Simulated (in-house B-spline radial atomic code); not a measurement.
Orbital energies and mean radii along the 8-electron series, configuration 1s2 2s2 2p1/2(2) 2p3/2(2). The effective charge is n√(-2ε), a non-relativistic measure. Computed with a radial B-spline atomic code at the basis-set limit: Dirac-Hartree-Fock, jj configuration that fills j = l - 1/2 first, finite nuclei.

| ion | Z | energy of 2s1/2 (Eh) | mean radius of 2s1/2 (bohr) | energy of 2p1/2 (Eh) | mean radius of 2p1/2 (bohr) | energy of 2p3/2 (Eh) | mean radius of 2p3/2 (bohr) | effective charge of 2s1/2 |
| --- | --- | --- | --- | --- | --- | --- | --- | --- |
| Bk89+ | 97 | -1293.93 | 0.050983 | -1272.05 | 0.040851 | -1079.19 | 0.051168 | 101.74 |
| Cf90+ | 98 | -1328.89 | 0.050149 | -1306.65 | 0.040113 | -1103.46 | 0.050575 | 103.11 |
| Es91+ | 99 | -1364.67 | 0.049327 | -1342.06 | 0.039385 | -1128.02 | 0.049993 | 104.49 |
| Fm92+ | 100 | -1401.24 | 0.048518 | -1378.3 | 0.038667 | -1152.88 | 0.049423 | 105.88 |
| Md93+ | 101 | ? | ? | ? | ? | ? | ? | ? |
| No94+ | 102 | -1476.98 | 0.046932 | -1453.37 | 0.037257 | -1203.47 | 0.048316 | 108.7 |
| Lr95+ | 103 | -1516.15 | 0.046157 | -1492.27 | 0.036565 | -1229.2 | 0.047778 | 110.13 |
| Rf96+ | 104 | -1556.29 | 0.045391 | -1532.12 | 0.03588 | -1255.24 | 0.04725 | 111.58 |
| Db97+ | 105 | -1597.39 | 0.044634 | -1572.98 | 0.035203 | -1281.57 | 0.046732 | 113.04 |
| Sg98+ | 106 | ? | ? | ? | ? | ? | ? | ? |
| Bh99+ | 107 | ? | ? | ? | ? | ? | ? | ? |
| Hs100+ | 108 | -1726.89 | 0.042419 | -1701.91 | 0.033213 | -1362.36 | 0.045235 | 117.54 |

(1) Fill in the row of Md93+.

(2) Fill in the row of Sg98+.

(3) Fill in the row of Bh99+.

(4) How does the screening of 2s1/2 change?

Results:

(1) energy of 2s1/2 (Eh): -1438.67; mean radius of 2s1/2 (bohr): 0.04772; energy of 2p1/2 (Eh): -1415.39; mean radius of 2p1/2 (bohr): 0.037958; energy of 2p3/2 (Eh): -1178.02; mean radius of 2p3/2 (bohr): 0.048864; effective charge of 2s1/2: 107.28.

(2) energy of 2s1/2 (Eh): -1639.5; mean radius of 2s1/2 (bohr): 0.043887; energy of 2p1/2 (Eh): -1614.86; mean radius of 2p1/2 (bohr): 0.034533; energy of 2p3/2 (Eh): -1308.2; mean radius of 2p3/2 (bohr): 0.046224; effective charge of 2s1/2: 114.53.

(3) energy of 2s1/2 (Eh): -1682.65; mean radius of 2s1/2 (bohr): 0.043149; energy of 2p1/2 (Eh): -1657.82; mean radius of 2p1/2 (bohr): 0.03387; energy of 2p3/2 (Eh): -1335.13; mean radius of 2p3/2 (bohr): 0.045725; effective charge of 2s1/2: 116.02.

(4) Z less the effective charge goes from -4.74 at Z = 97 to -9.54 at Z = 108.

Run times: 12 timed runs behind this took 0.12 to 0.28 s of wall time each (median 0.17 s), on one thread (processor not recorded).
